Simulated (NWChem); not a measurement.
```
               SMILES   formula  geometry optimised at
-  ------------------  --------  ---------------------
A      [Te]([SiH3])Br  SiH3TeBr          PBE0/def2-SVP
B          [F][Cd][F]      CdF2          PBE0/def2-SVP
C              S[TeH]     H2TeS          PBE0/def2-SVP
D  [NH2][Ga]([F])[Cl]  GaNH2ClF          PBE0/def2-SVP
```

### Question
Rank by dipole moment, lowest first, as NWChem gives it at MPW1K/def2-TZVP; def2 core potentials past Kr. Flexible species stand in one conformer each, which need not be the lowest.

### Answer
B (0.00 D), C (1.16 D), A (2.00 D), D (3.00 D)
